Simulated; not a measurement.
CH3AlFNS can be A, `N=[CH][Al]([F])[SH]`, or B, `[F][Al]1[NH]C[S]1`.

Isolated molecules relaxed with PBE0-D4/def2-TZVP; ΔE leaves out vibrations. CCSD(T)/CBS is the MP2 limit (def2-TZVPP, def2-QZVPP) plus CCSD(T) − MP2 in def2-TZVPP, frozen cores. Functionals use def2-TZVPP. B3LYP here is the variant with VWN-RPA as its local correlation; programs differ in this. One conformer a species, not always the lowest.

Q: Which is lower in electronic energy at CCSD(T)/CBS, and by how much? (Estimate.)

A: The calculation gave: B, by 20.4 kcal/mol.

Q: Give E(B) − E(A) in kcal/mol with MP2/def2-TZVPP, HF/def2-TZVPP, CCSD(T)/def2-TZVPP, B3LYP, B3LYP-D4, PBE0-D4, CCSD/def2-TZVPP. (Estimate.)

A: the program gave: MP2/def2-TZVPP -23.2, HF/def2-TZVPP -15.9, CCSD(T)/def2-TZVPP -19.1, B3LYP -17.1, B3LYP-D4 -17.8, PBE0-D4 -23.0, CCSD/def2-TZVPP -19.1. None reverses the order clearly.

Q: Does the order hold for the free energy at 298.15 K (harmonic terms from PBE0-D4)? (An estimate is asked.)

A: The calculation gave: Yes: G(B) − G(A) = -15.8 kcal/mol, for one conformer each.

Largest T1 diagnostic: 0.013.

From BLYP to BHLYP (50 % exact exchange), in def2-TZVPP and without D4, E(B) − E(A) moves by −5.4 kcal/mol. At CCSD(T), def2-SVP lies +4.9 kcal/mol from the extrapolated value and def2-TZVPP +1.3 kcal/mol.

Wall times of runs on species here (8 atoms): CCSD(T)/def2-SVP single point (2 runs), 3.8 to 4.4 s each; B3LYP-D4/def2-TZVPP single point (2 runs), 6 to 7 s each; PBE0-D4/def2-TZVP relaxation (2 runs), 37 to 48 s each; PBE0-D4/def2-TZVP vibrational analysis (2 runs), 2.7 to 3.1 min each. They ran on 2 threads of Arm Neoverse V1 or Arm Neoverse V2. The hosts were shared, and the program was a development build.
